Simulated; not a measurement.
Reactions of CH7AsOSi, SMILES `O[SiH2]C[AsH2]`.

Computed with an electronic-structure code on PBE0-D4/def2-TZVP structures; ΔE is electronic, products minus reactants. CCSD(T)/CBS adds triple-zeta CCSD(T) − MP2 to the extrapolated MP2 energy (def2 sets, frozen cores). This one scheme is used for every species. Functionals use def2-TZVPP. B3LYP here is the variant with VWN-RPA as its local correlation; programs differ in this. For As, Ge, Se outer-core shells are correlated without core-valence functions, which leaves a few kJ/mol of doubt a bond. Scalar relativity is left out up to krypton. Each species was taken in one conformer, which may not be the lowest.

```
                                                                       reaction  CCSD(T)/CBS(def2) (kJ/mol)
                              `O[SiH2]C[AsH2]` + `BF` → `FB[AsH2]` + `C[SiH2]O`                           ?
                                  `O[SiH2]C[AsH2]` + H₂ → `[SiH3]C[AsH2]` + H₂O                          73
         `O[SiH2]C[AsH2]` + `OC[NH][GeH3]` → `OCN[AsH2]` + `O[SiH2][CH2][GeH3]`                           ?
`O[SiH2]C[AsH2]` + `CN([SiH3])[SiH2]O` → `CN([SiH2]O)[SiH2]O` + `[SiH3]C[AsH2]`                         -10
                 `O[SiH2]C[AsH2]` + `O[SiH2]F` → `O[SiH2]C[SiH](O)F` + `[AsH3]`                           ?
                       `O[SiH2]C[AsH2]` + `C[SeH]` → `C[Se][AsH2]` + `C[SiH2]O`                         -59
                `O[SiH2]C[AsH2]` + `CN[SiH3]` → `CN([SiH3])[AsH2]` + `C[SiH2]O`                           6
                                `O[SiH2]C[AsH2]` + H₂O → `OC[AsH2]` + `O[SiH3]`                         121
              `O[SiH2]C[AsH2]` + `FCOC[SiH3]` → `O[SiH2]OCF` + `[SiH3]CC[AsH2]`                        -148
                             `O[SiH2]C[AsH2]` + CH₃OH → `CO[AsH2]` + `C[SiH2]O`                           1
```

Task: Fill in the missing values. (Best estimate.)

Result: the program gave: `O[SiH2]C[AsH2]` + `BF` → `FB[AsH2]` + `C[SiH2]O`: -38.2 kJ/mol; `O[SiH2]C[AsH2]` + `OC[NH][GeH3]` → `OCN[AsH2]` + `O[SiH2][CH2][GeH3]`: +15.4 kJ/mol; `O[SiH2]C[AsH2]` + `O[SiH2]F` → `O[SiH2]C[SiH](O)F` + `[AsH3]`: -56.9 kJ/mol.

Largest T1 diagnostic: 0.013, for `BF`.

Wall times of runs on species here (2 to 15 atoms): PBE0-D4/def2-TZVPP single point (26 runs), 0.05 to 10 s each on 2 to 4 threads, plus one NVIDIA H100 GPU for 3 of the runs; PBE0-D4/def2-TZVP relaxation (26 runs), 0.15 s to 2.8 min each on 2 to 4 threads, plus one NVIDIA H100 GPU for 3 of the runs; PBE0-D4/def2-TZVP vibrational analysis (16 runs), 0.15 s to 4.9 min each on 2 to 4 threads; CCSD(T)/def2-TZVPP single point (26 runs), 0.1 s to 6.7 min each on 2 to 4 threads, plus one NVIDIA H100 GPU for 3 of the runs. They ran on various AMD EPYC, Arm Neoverse and Intel Xeon processors (where recorded). Some hosts and some GPUs were shared, and the program was a development build.
